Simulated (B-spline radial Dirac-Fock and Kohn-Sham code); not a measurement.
## Lβ1 (L2-M4) energies across the elements Pb to Am

Model: Dirac-Fock (average of configuration) total-energy differences with a finite nucleus, the Breit interaction including its frequency dependence, and self-energy and vacuum-polarisation corrections. Program: a radial finite-basis atomic code. Free neutral atoms. The model has no electron correlation.

```tsv
Z	element	energy (eV)	wavelength (Å)
82	Pb	12612.4	0.98303
83	Bi	13022.4	0.95209
84	Po	13442.7	0.92232
85	At	13873.6	0.89367
86	Rn	14315.5	0.86609
87	Fr	14768.7	0.83951
88	Ra	15233.5	0.81389
89	Ac	15710.4	0.78919
90	Th	16199.6	0.76535
91	Pa	16702.7	0.74230
92	U	17218.6	0.72006
93	Np	17748.4	0.69857
94	Pu	18292.6	0.67778
95	Am	18851.4	0.65769
```

Question: How well does Moseley's law, √E linear in Z, describe these energies?

Answer: A straight-line fit gives √(E/eV) = 1.9211·(Z − 23.67). The slope squared is 0.2713 Ry, against 0.1389 Ry for a hydrogen-like ion. The residuals, fit less computed, are Pb -56.0, Bi -31.7, Po -10.4, At +7.7, Rn +22.2, Fr +32.8, Ra +39.1, Ac +40.7, Th +37.4, Pa +27.5, U +12.3, Np -9.4, Pu -38.2, Am -74.1 eV.
